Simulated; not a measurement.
Species: U44+. Configuration: [Kr] 4d10 4f2. Method: scalar-relativistic Kohn-Sham, exchange-only LDA, spin-polarised, spherical densities, point nucleus; open shells are filled with parallel spins first (spin-orbit coupling, left out, can overturn this in heavy ions); computed with a radial shooting solver on a logarithmic mesh with Libxc functionals.

Normalised radial functions P(r) = r R(r), r in bohr:

```
   r/bohr * 4p down (the largest magnitude, 2.1, reaches the edge; | marks zero)
 0.000784                             *
0.0009966                             *
 0.001267                             *
 0.001611                             *
 0.002048                             *
 0.002603                             |*
 0.003309                             |*
 0.004207                             |*
 0.005348                             | *
 0.006798                             |  *
 0.008642                             |   *
  0.01099                             |     *
  0.01397                             |      *
  0.01775                             |        *
  0.02257                             |          *
  0.02846                             |           *
  0.03618                             |          *
    0.046                             |      *
  0.05848                             |*
  0.07434                      *      |
   0.0945              *              |
   0.1201             *               |
   0.1527                    *        |
   0.1942                             |     *
   0.2468                             |                    *
   0.3138                             |                          *
   0.3989                             |                     *
   0.5071                             |          *
   0.6446                             |   *
   0.8195                             |*
    1.042                             *
```

4p down: eigenvalue -2760.7 eV, 2 radial nodes at r = 0.0603, 0.177 bohr, <r> = 0.321 bohr, 90 % of the charge inside 0.460 bohr.

Timing: the calculation behind this took 0.33 s of wall time on one thread (processor not recorded).
